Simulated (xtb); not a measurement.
xtb input (GFN2-xTB):

```bash
xtb mol.xyz --gfn 2 --ohess tight --chrg 0 --uhf 1
```
mol.xyz:
```
14

C     -1.37515449    -0.89448175    -0.20887021
C     -0.23873683    -0.02252040     0.39535615
C     -0.19497469     1.32967084    -0.28038960
C      1.15011960    -0.76629717     0.19241483
O      2.10937591    -0.07024767     0.86661327
H     -2.28615126    -0.39029586    -0.08228853
H     -1.39507335    -1.87882105     0.26882124
H     -1.19129132    -1.09158810    -1.25058911
H     -0.40484935     0.09693975     1.47487864
H      0.01466281     1.23506050    -1.35927025
H      0.55415672     1.95611283     0.21455829
H     -1.09977157     1.84875906    -0.15631843
H      1.36715775    -0.89028377    -0.86657330
H      2.98579013    -0.54589903     0.80434577
```

Output:

```
-----------------------------------------------------------
     |                   =====================                   |
     |                           x T B                           |
     |                   =====================                   |
     |                         S. Grimme                         |
     |          Mulliken Center for Theoretical Chemistry        |
     |                    University of Bonn                     |
      -----------------------------------------------------------

   xtb is free software: you can redistribute it and/or modify it under
   the terms of the GNU Lesser General Public License as published by
   the Free Software Foundation, either version 3 of the License, or
   (at your option) any later version.

   xtb is distributed in the hope that it will be useful,
   but WITHOUT ANY WARRANTY; without even the implied warranty of
   MERCHANTABILITY or FITNESS FOR A PARTICULAR PURPOSE.  See the
   GNU Lesser General Public License for more details.

   Cite this work as:
   * C. Bannwarth, E. Caldeweyher, S. Ehlert, A. Hansen, P. Pracht,
     J. Seibert, S. Spicher, S. Grimme, WIREs Comput. Mol. Sci., 2020, 11,
     e01493. DOI: 10.1002/wcms.1493

   for GFN2-xTB:
   * C. Bannwarth, S. Ehlert and S. Grimme., J. Chem. Theory Comput., 2019,
     15, 1652-1671. DOI: 10.1021/acs.jctc.8b01176
   for GFN1-xTB:
   * S. Grimme, C. Bannwarth, P. Shushkov, J. Chem. Theory Comput., 2017,
     13, 1989-2009. DOI: 10.1021/acs.jctc.7b00118
   for GFN0-xTB:
   * P. Pracht, E. Caldeweyher, S. Ehlert, S. Grimme, ChemRxiv, 2019, preprint.
     DOI: 10.26434/chemrxiv.8326202.v1
   for GFN-FF:
   * S. Spicher and S. Grimme, Angew. Chem. Int. Ed., 2020, 59, 15665-15673.
     DOI: 10.1002/anie.202004239

   for ALPB and GBSA implicit solvation:
   * S. Ehlert, M. Stahn, S. Spicher, S. Grimme, J. Chem. Theory Comput.,
     2021, 17, 4250-4261. DOI: 10.1021/acs.jctc.1c00471

   for ddCOSMO and CPCM-X implicit solvation:
   * M. Stahn, S. Ehlert, S. Grimme, J. Phys. Chem. A,
     2023, XX, XXXX-XXXX. DOI: 10.1021/acs.jpca.3c04382

   for DFT-D4:
   * E. Caldeweyher, C. Bannwarth and S. Grimme, J. Chem. Phys., 2017,
     147, 034112. DOI: 10.1063/1.4993215
   * E. Caldeweyher, S. Ehlert, A. Hansen, H. Neugebauer, S. Spicher,
     C. Bannwarth and S. Grimme, J. Chem. Phys., 2019, 150, 154122.
     DOI: 10.1063/1.5090222
   * E. Caldeweyher, J.-M. Mewes, S. Ehlert and S. Grimme, Phys. Chem. Chem. Phys.
     2020, 22, 8499-8512. DOI: 10.1039/D0CP00502A

   for sTDA-xTB:
   * S. Grimme and C. Bannwarth, J. Chem. Phys., 2016, 145, 054103.
     DOI: 10.1063/1.4959605

   in the mass-spec context:
   * V. Asgeirsson, C. Bauer and S. Grimme, Chem. Sci., 2017, 8, 4879.
[...]
   Z      Z             #   av. dist./Å        max./Å        min./Å
   1 H    6 C           8     1.0871317     1.0941776     1.0781792
   6 C    6 C           2     1.5073410     1.5316810     1.4830009
   1 H    8 O           1     0.9615580     0.9615580     0.9615580
   6 C    8 O           1     1.3761790     1.3761790     1.3761790

           -------------------------------------------------
          |               Frequency Printout                |
           -------------------------------------------------
 projected vibrational frequencies (cm⁻¹)
eigval :       -0.00    -0.00    -0.00    -0.00     0.00     0.00
eigval :       49.67   196.95   219.22   244.46   308.76   340.44
eigval :      358.86   449.21   518.69   873.23   939.64   955.33
eigval :      974.49  1092.04  1104.01  1158.90  1218.00  1220.88
eigval :     1264.91  1291.65  1379.84  1394.03  1409.51  1492.38
eigval :     1494.45  1501.19  1506.22  2953.54  3022.27  3028.57
eigval :     3033.24  3036.81  3041.53  3042.60  3068.11  3569.60
 reduced masses (amu)
   1: 12.69   2: 10.45   3: 10.88   4:  9.51   5: 10.10   6: 11.51   7: 11.19   8:  1.25
   9:  3.23  10:  4.41  11:  5.45  12:  7.91  13:  4.82  14:  9.39  15:  8.86  16:  7.39
  17:  3.32  18:  5.92  19:  4.51  20:  3.15  21:  8.14  22:  6.60  23:  8.13  24:  6.75
  25:  3.96  26:  3.81  27:  6.46  28:  4.27  29:  3.17  30:  1.58  31:  1.60  32:  1.56
Molecule has no symmetry elements
It seems to be the C1 point group
  33:  1.61  34:  1.75  35:  1.82  36:  1.79  37:  1.92  38:  1.64  39:  1.68  40:  1.44
  41:  1.80  42:  1.88
 IR intensities (km·mol⁻¹)
   1:  0.44   2:  0.09   3:  0.23   4:  0.75   5:  0.15   6:  0.13   7:  0.74   8:  0.05
   9:  5.88  10: 57.23  11: 93.81  12:  1.71  13: 17.57  14: 13.46  15:  6.85  16:  4.37
  17:  1.86  18:  3.19  19:  3.40  20: 43.90  21: 10.20  22: 12.22  23: 66.94  24: 83.64
  25: 39.10  26:  2.30  27: 29.05  28:  7.45  29:  3.32  30:  1.42  31:  0.23  32:  2.91
  33:  4.78  34: 23.68  35: 25.08  36:  3.53  37: 60.39  38: 54.26  39: 26.15  40: 34.68
  41: 86.21  42: 19.03
 Raman intensities (Ä⁴*amu⁻¹)
   1:  0.00   2:  0.00   3:  0.00   4:  0.00   5:  0.00   6:  0.00   7:  0.00   8:  0.00
   9:  0.00  10:  0.00  11:  0.00  12:  0.00  13:  0.00  14:  0.00  15:  0.00  16:  0.00
  17:  0.00  18:  0.00  19:  0.00  20:  0.00  21:  0.00  22:  0.00  23:  0.00  24:  0.00
  25:  0.00  26:  0.00  27:  0.00  28:  0.00  29:  0.00  30:  0.00  31:  0.00  32:  0.00
  33:  0.00  34:  0.00  35:  0.00  36:  0.00  37:  0.00  38:  0.00  39:  0.00  40:  0.00
  41:  0.00  42:  0.00
 output can be read by thermo (or use thermo option).
 writing <g98.out> molden fake output.
 recommended (thermochemical) frequency scaling factor: 1.0
           -------------------------------------------------
          |             Thermodynamic Functions             |
           -------------------------------------------------

c1  symmetry found (for desy threshold:  0.10E+00) used in thermo

          ...................................................
          :                      SETUP                      :
          :.................................................:
          :  # frequencies                          36      :
          :  # imaginary freq.                       0      :
          :  linear?                             false      :
          :  only rotor calc.                    false      :
          :  symmetry                               c1      :
          :  rotational number                       1      :
          :  scaling factor                  1.0000000      :
          :  rotor cutoff                   50.0000000 cm⁻¹ :
          :  imag. cutoff                  -20.0000000 cm⁻¹ :
          :.................................................:

    mode    ω/cm⁻¹     T·S(HO)/kcal·mol⁻¹    T·S(FR)/kcal·mol⁻¹   T·S(vib)
   ------------------------------------------------------------------------
       1     49.67    -1.44018 ( 49.34%)    -1.05775 ( 50.66%)    -1.24645
       2    196.95    -0.64443 ( 99.59%)    -0.65024 (  0.41%)    -0.64445
       3    219.22    -0.58602 ( 99.73%)    -0.61852 (  0.27%)    -0.58611
       4    244.46    -0.52778 ( 99.83%)    -0.58626 (  0.17%)    -0.52788
   ------------------------------------------------------------------------

   temp. (K)  partition function   enthalpy   heat capacity  entropy
                                   cal/mol     cal/K/mol   cal/K/mol   J/K/mol
 298.15  VIB   43.6                 2756.951     18.226     16.101
         ROT  0.103E+06              888.752      2.981     25.928
         INT  0.451E+07             3645.704     21.207     42.029
         TR   0.605E+27             1481.254      4.968     38.767
         TOT                        5126.9574    26.1755    80.7960   338.0507

       T/K    H(0)-H(T)+PV         H(T)/Eh          T*S/Eh         G(T)/Eh
   ------------------------------------------------------------------------
    298.15    0.817033E-02    0.128351E+00    0.383888E-01    0.899622E-01
   ------------------------------------------------------------------------

         :::::::::::::::::::::::::::::::::::::::::::::::::::::
         ::                  THERMODYNAMIC                  ::
         :::::::::::::::::::::::::::::::::::::::::::::::::::::
         :: total free energy         -17.050184400950 Eh   ::
         ::.................................................::
         :: total energy              -17.140146621051 Eh   ::
         :: zero point energy           0.120180701306 Eh   ::
Note: The following floating-point exceptions are signalling: IEEE_UNDERFLOW_FLAG IEEE_DENORMAL
normal termination of xtb
         :: G(RRHO) w/o ZPVE           -0.030218481205 Eh   ::
         :: G(RRHO) contrib.            0.089962220101 Eh   ::
         :::::::::::::::::::::::::::::::::::::::::::::::::::::

optimized geometry written to: xtbopt.xyz

           -------------------------------------------------
          | TOTAL ENERGY              -17.140146621051 Eh   |
          | TOTAL ENTHALPY            -17.011795593028 Eh   |
          | TOTAL FREE ENERGY         -17.050184400950 Eh   |
          | GRADIENT NORM               0.000351153061 Eh/α |
          | HOMO-LUMO GAP               9.081149689213 eV   |
           -------------------------------------------------

------------------------------------------------------------------------
------------------------------------------------------------------------
 total:
 SCF:
 ANC optimizer:
 analytical hessian:
```
